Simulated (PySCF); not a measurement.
Level of theory: B3LYP-D3(BJ)/def2-TZVP // B3LYP-D3(BJ)/def2-SVP (PySCF). Isolated molecules, 0 K electronic values unless said otherwise. One relaxed conformer stands for a flexible species; it need not be the lowest. B3LYP has the VWN-RPA correlation part, as in Gaussian. Delta-SCF ions had no search for a lower state. 

Reference species (SMILES): `FC(F)(C1=C(C=O)[SiH2]C=C1)F` (O–C–C–Si torsion 0°) (neutral, multiplicity 1).

```json
{
 "vertical ionisation energy (Delta-SCF)": "9.50 eV",
 "HOMO": "-7.53 eV"
}
```

Changed species: `O=C[Si@@H]1C=CC(C(F)(F)F)=C1` (O–C–Si–C torsion 129°).

Question: What does the change do to the vertical ionisation energy (Delta-SCF) and HOMO?

Answer: the vertical ionisation energy (Delta-SCF) falls by 0.33 eV, to 9.17 eV; the HOMO rises by 0.49 eV, to -7.04 eV.
